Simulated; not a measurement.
Results of a calculation; reference values are marked as such.
Cm4+, 92 electrons, occupied as [Xe] 4f14 5d10 5f6 6p6 6f2 (not the ground configuration). Level of theory: scalar-relativistic Kohn-Sham, PBEsol, spin-unpolarised, spherical densities, finite nucleus; Fermi nuclear charge, rms radius 5.8153 fm (a radial shooting solver on a logarithmic mesh with Libxc functionals).

Unscreened Slater integrals over Kohn-Sham orbitals (cm^-1). Empty in this configuration: 6s.

integral,value
"F0(6f,6f)",57692
"F2(6f,6f)",31345
"F4(6f,6f)",21258
"F6(6f,6f)",15893
"F0(6f,5f)",73955
"F2(6f,5f)",15317
"F4(6f,5f)",6648.9
"F6(6f,5f)",4109.2
"G0(6f,5f)",3993.3
"G2(6f,5f)",4759.3
"G4(6f,5f)",3820.2
"G6(6f,5f)",3038.7
"F0(6f,6p)",71202
"F2(6f,6p)",21350
"G2(6f,6p)",6206.4
"G4(6f,6p)",4770.5
"F0(6f,5d)",75966
"F2(6f,5d)",11856
"F4(6f,5d)",5267.7
"G1(6f,5d)",7113.8
"G3(6f,5d)",4878.1
"G5(6f,5d)",3650.3
"F0(6f,6s)",72556
"G3(6f,6s)",2447.6
"F0(5f,5f)",181330
"F2(5f,5f)",92041
"F4(5f,5f)",60687
"F6(5f,5f)",44758
"F0(5f,6p)",144550
"F2(5f,6p)",64863
"G2(5f,6p)",40075
"G4(5f,6p)",30477
"F0(5f,5d)",206480
"F2(5f,5d)",100810
"F4(5f,5d)",65754
"G1(5f,5d)",121410
"G3(5f,5d)",75432
"G5(5f,5d)",53995
"F0(5f,6s)",162860
"G3(5f,6s)",50409
"F0(6p,6p)",127980
"F2(6p,6p)",70652
"F0(6p,5d)",154480
"F2(6p,5d)",53798
"G1(6p,5d)",15746
"G3(6p,5d)",15305
"F0(6p,6s)",137960
"G1(6p,6s)",86948
"F0(5d,5d)",246700
"F2(5d,5d)",130780
"F4(5d,5d)",89304
"F0(5d,6s)",177990
"G2(5d,6s)",31095
"F0(6s,6s)",152200

Derived for the open shells (J is the average intra-shell exchange parameter used in DFT+U). 5f: F4/F2 = 0.659, F6/F2 = 0.486, J = (286 F2 + 195 F4 + 250 F6)/6435 = 7669 cm^-1. 6f: F4/F2 = 0.678, F6/F2 = 0.507, J = (286 F2 + 195 F4 + 250 F6)/6435 = 2655 cm^-1.

Time and hardware: the calculation behind this needed 0.25 s of wall time on one thread (processor not recorded).
